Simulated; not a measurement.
P (SMILES [P-]), charge -1, triplet (a gas-phase anion, which may not be bound at this level).

Input for the program:
Input:
```yaml
crystal:
  periodic: [false, false, false]
  atoms:
    - {symbol: P, position_ang: [0.00000000, 0.00000000, 0.00000000]}
basis:
  gaussian:
    orbitals: aug-cc-pVDZ
total_charge: -1
magnetization: {spin_polarized: true, initial_magnetization: 2}
correlation: {method: mp2}
```

Q: What does this run give for the number of basis functions, total energy?

A: 
| Property | Value |
|---|---|
| number of basis functions | 27 |
| total energy | -340.7866 Eh |

A gas-phase anion may not be bound at this level; its values then depend on the basis.
